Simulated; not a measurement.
The numbers below are computed, except where a source is named.
Question: Species: Bk. Configuration: [Rn] 5f9 7s1 7p1 (not the ground configuration). Code: a radial shooting solver on a logarithmic mesh with Libxc functionals. Model: Dirac Kohn-Sham, LDA (Slater exchange, Perdew-Wang correlation), spin-unpolarised, spherical densities, finite nucleus; open shells fill j = l - 1/2 first; Fermi nuclear charge, rms radius 5.82 fm (estimated from 0.836 A^(1/3) + 0.57 fm). Some entries of the table are withheld. Estimate them.

orbital,occ.,eigenvalue (Ry),<r^2> (bohr^2),<r> (bohr)
1s1/2,2,-9672.775,0.0002252,0.01261
2s1/2,2,-1843.976,0.003285,0.05206
2p1/2,2,-1784.303,0.002231,(1)
2p3/2,4,-1417.478,0.003389,(2)
3s1/2,2,-473.2583,0.02130,0.1359
3p1/2,2,-445.3961,0.01899,0.1271
3p3/2,4,-359.7172,0.02504,0.1467
3d3/2,4,-315.2960,0.01865,0.1261
3d5/2,6,-298.4443,0.02025,0.1318
4s1/2,2,-124.1433,0.09767,0.2939
4p1/2,2,-111.2664,0.09659,0.2910
4p3/2,4,-88.31712,0.1230,0.3290
4d3/2,4,-67.77234,0.1206,0.3235
4d5/2,6,-63.63147,0.1287,0.3346
4f5/2,6,-36.54177,0.1186,0.3190
4f7/2,8,-35.41491,0.1225,0.3244
5s1/2,2,-28.19942,0.4051,0.6017
5p1/2,2,-22.96565,0.4340,(3)
5p3/2,4,-17.15754,0.5540,(4)
5d3/2,4,-9.46130,0.6815,0.7743
5d5/2,6,-8.59798,0.7321,0.8026
6s1/2,2,-4.06482,1.989,1.333
6p1/2,2,-2.53224,2.509,1.491
6p3/2,4,-1.63907,3.541,1.769
5f5/2,6,(5),1.908,1.229
7s1/2,1,-0.35802,16.90,3.857
5f7/2,3,(6),2.121,1.285
7p1/2,1,-0.14794,30.98,5.192
7p3/2,0,-0.09920,44.30,6.219

Answer: 
(1) 2p1/2 <r> (bohr): 0.04178
(2) 2p3/2 <r> (bohr): 0.05271
(3) 5p1/2 <r> (bohr): 0.6214
(4) 5p3/2 <r> (bohr): 0.7023
(5) 5f5/2 eigenvalue (Ry): -0.40045
(6) 5f7/2 eigenvalue (Ry): -0.29398

Run time: the run behind this needed 0.24 s of wall time on one thread (processor not recorded).
